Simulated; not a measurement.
Species: Kr3+. Configuration: [Ar] 3d10 4s2 4p(up 3, down 0). Calculated with a radial shooting solver on a logarithmic mesh with Libxc functionals: scalar-relativistic Kohn-Sham, PBE, spin-polarised, spherical densities, finite nucleus; Fermi nuclear charge, rms radius 4.1884 fm.

Unscreened Slater integrals over Kohn-Sham orbitals (eV). They are taken over the spin-up orbitals.

integral    value
F0(4p,4p)  14.805
F2(4p,4p)  7.8862
F0(4p,4s)  15.658
G1(4p,4s)  10.613
F0(4p,3d)  19.073
F2(4p,3d)  4.2426
G1(4p,3d)  1.4419
G3(4p,3d)  1.3444
F0(4p,3p)  19.119
F2(4p,3p)  4.1169
G0(4p,3p)  1.0458
G2(4p,3p)  1.2225
F0(4s,4s)  16.713
F0(4s,3d)  21.182
G2(4s,3d)  1.8661
F0(4s,3p)  21.245
G1(4s,3p)  1.5375
F0(3d,3d)  44.956
F2(3d,3d)  21.616
F4(3d,3d)  13.618
F0(3d,3p)  44.969
F2(3d,3p)  21.623
G1(3d,3p)  26.008
G3(3d,3p)  16.190
F0(3p,3p)  45.452
F2(3p,3p)  22.810

Derived for the open shells (J is the average intra-shell exchange parameter used in DFT+U). 4p: J = F2/5 = 1.577 eV.

The calculation behind this took 0.17 s of wall time on one thread (processor not recorded).
